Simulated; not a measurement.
The gradient vanishes at this geometry of GeH2(CH3)2.

```xyz
11

Ge    -0.5729     0.0000    -0.5106
C     -0.8202     0.0000     1.4452
H     -1.8879     0.0000     1.6999
H     -0.3550    -0.8919     1.8861
H     -0.3550     0.8919     1.8861
C      1.3503     0.0000    -0.9786
H      1.9611     0.0000    -0.0661
H      1.6050    -0.8903    -1.5669
H      1.6050     0.8903    -1.5669
H     -1.2653     1.2535    -1.1141
H     -1.2653    -1.2535    -1.1141
```
Charge 0, spin multiplicity 1.

Question: Is this stationary point a minimum or a saddle point for PBE/def2-TZVP, restricted? Give the evidence from the Hessian.

Answer: First-order saddle, 130i cm⁻¹. Vibrational wavenumbers (cm⁻¹): 130i, 135, 174, 408, 566, 578, 585, 644, 809, 813, 821, 838, 854, 1216, 1223, 1414, 1415, 1418, 1419, 2054, 2057, 2984, 2990, 3069, 3073, 3074, 3080. The lowest imaginary mode moves mainly H8, H9, H7. Stepping along it and relaxing lowers the energy by 0.95 kcal/mol: the bonds are kept, in a shape that is tetrahedral (that point against this one: another conformation, C–Ge–C–H torsions 60/180° against 0/60/120/180°), and the point group is then C2v (minimum).
